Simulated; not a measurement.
Reactions of CH₄AlN, SMILES `C=[N][AlH2]`.

Isolated molecules relaxed with PBE0-D4/def2-TZVP; ΔE leaves out vibrations. CCSD(T)/CBS is the MP2 limit (def2-TZVPP, def2-QZVPP) plus CCSD(T) − MP2 in def2-TZVPP, frozen cores. This one scheme is used for every species. Functionals use def2-TZVPP. B3LYP here is the variant with VWN-RPA as its local correlation; programs differ in this. def2 core potentials past Kr. For Br, In outer-core shells are correlated without core-valence functions, which leaves a few kJ/mol of doubt a bond. Scalar relativity is left out up to krypton. Each species was taken in one conformer, which may not be the lowest.

```tsv
reaction	ωB97M-V (eV)	B3LYP-D4 (eV)	CCSD(T)/CBS(def2) (eV)
`C=[N][AlH2]` + `FC([SiH3])S` → `C=[N][AlH][SH]` + `FC[SiH3]`	-1.53	-1.52	-1.57
`C=[N][AlH2]` + `[OH][AlH2]` → `[AlH2][O][AlH2]` + `C=N`	-0.83	-0.80	-0.87
`C=[N][AlH2]` + H–F → `[F][AlH2]` + `C=N`	-1.13	-1.09	-1.13
`C=[N][AlH2]` + `NC[O][InH2]` → `C=[N][AlH][NH2]` + `C[O][InH2]`	-1.26	-1.26	-1.29
`C=[N][AlH2]` + `CCOCC` → `C=[N][AlH][CH2]C` + `CCO`	-0.56	-0.52	-0.58
`C=[N][AlH2]` + `CC(C)N` → `CC(C)[NH][AlH2]` + `C=N`	-0.17	-0.15	-0.20
`C=[N][AlH2]` + `Cl[SiH2]Br` → `C=[N][AlH][SiH2]Br` + HCl	0.95	0.86	0.87
`C=[N][AlH2]` + `C[NH][AlH2]` → `C[N]([AlH2])[AlH2]` + `C=N`	-0.03	0.04	-0.07
`C=[N][AlH2]` + `N=C=O` → `O=C=[N][AlH2]` + `C=N`	-0.69	-0.65	-0.73
`C=[N][AlH2]` + `[OH][AlH2]` → `[OH][AlH][AlH2]` + `C=N`	0.94	0.91	0.80
```

Largest T1 diagnostic: 0.018, for `N=C=O`.

Wall-clock times of runs on species here (2 to 15 atoms): PBE0-D4/def2-TZVPP single point (25 runs), 0.15 to 4.8 s each; wB97M-V/def2-TZVPP single point (25 runs), 0.55 to 18 s each; PBE0-D4/def2-TZVP relaxation (25 runs), 0.65 to 84 s each; PBE0-D4/def2-TZVP vibrational analysis (24 runs), 1.2 s to 4.3 min each. They ran on 2 to 4 threads of various AMD EPYC, Arm Neoverse and Intel Xeon processors (where recorded). Some hosts were shared, and the program was a development build.
